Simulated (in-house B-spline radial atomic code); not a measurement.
Whole-atom quantities along the 90-electron series, configuration 1s2 2s2 2p6 3s2 3p6 3d10 4s2 4p6 4d10 4f14 5s2 5p6 5d10 5f5/2(4) 6s2 6p6. Breit and QED terms are first order and not part of the total energy; the density at the nucleus is averaged over the nuclear charge. Computed with a B-spline radial code for spherical atoms: Dirac-Hartree-Fock, jj configuration that fills j = l - 1/2 first, finite nuclei.

| ion | Z | E/Z² (Eh) | Σ<r²> (bohr²) | n(0)/Z³ (bohr⁻³) | Lamb diamagnetic shielding (ppm) | repulsion over attraction | Breit energy (eV) | self-energy (eV) | vacuum polarisation (eV) |
| --- | --- | --- | --- | --- | --- | --- | --- | --- | --- |
| U2+ | 92 | -3.3142 | 57.876 | 6.92 | 13953.9 | 0.13798 | 995.51 | 921.79 | -217.41 |
| Np3+ | 93 | ? | ? | ? | ? | ? | ? | ? | ? |
| Pu4+ | 94 | -3.356 | 46.837 | 7.6198 | 14492.3 | 0.13568 | 1076.92 | 1012.7 | -246.59 |
| Am5+ | 95 | -3.377 | 43.05 | 8.0098 | 14767.6 | 0.13446 | 1119.63 | 1061.35 | -262.66 |
| Cm6+ | 96 | ? | ? | ? | ? | ? | ? | ? | ? |
| Bk7+ | 97 | -3.4194 | 37.134 | 8.9737 | 15333.1 | 0.13191 | 1209.31 | 1165.45 | -298.47 |
| Cf8+ | 98 | -3.4407 | 34.744 | 9.4335 | 15622.7 | 0.13061 | 1256.29 | 1221.02 | -317.97 |
| Es9+ | 99 | -3.4622 | 32.63 | 9.9463 | 15918 | 0.12929 | 1304.8 | 1279.11 | -338.87 |
| Fm10+ | 100 | ? | ? | ? | ? | ? | ? | ? | ? |
| Md11+ | 101 | -3.5055 | 29.043 | 11.042 | 16525.6 | 0.12659 | 1406.55 | 1403.49 | -384.92 |

Problem. Fill in the row of Np3+.

Solution. E/Z² (Eh): -3.3351; Σ<r²> (bohr²): 51.526; n(0)/Z³ (bohr⁻³): 7.3563; Lamb diamagnetic shielding (ppm): 14222.2; repulsion over attraction: 0.13685; Breit energy (eV): 1035.63; self-energy (eV): 966.23; vacuum polarisation (eV): -231.83.

Problem. Fill in the row of Cm6+.

Solution. E/Z² (Eh): -3.3982; Σ<r²> (bohr²): 39.869; n(0)/Z³ (bohr⁻³): 8.5149; Lamb diamagnetic shielding (ppm): 15048.3; repulsion over attraction: 0.13319; Breit energy (eV): 1163.79; self-energy (eV): 1112.26; vacuum polarisation (eV): -280.11.

Problem. Fill in the row of Fm10+.

Solution. E/Z² (Eh): -3.4837; Σ<r²> (bohr²): 30.742; n(0)/Z³ (bohr⁻³): 10.46; Lamb diamagnetic shielding (ppm): 16218.5; repulsion over attraction: 0.12795; Breit energy (eV): 1354.84; self-energy (eV): 1339.87; vacuum polarisation (eV): -361.06.

Problem. With what power of Z does the column «Σ<r²> (bohr²)» change over this range?

Solution. A fit of the logarithm of its size against log Z from Z = 92 to 101 has slope -7.22. Unscreened non-relativistic hydrogenic orbitals would give -2.

Time and hardware: 10 timed runs behind this took 1.3 to 1.9 s of wall time each (median 1.8 s), on one thread (processor not recorded).
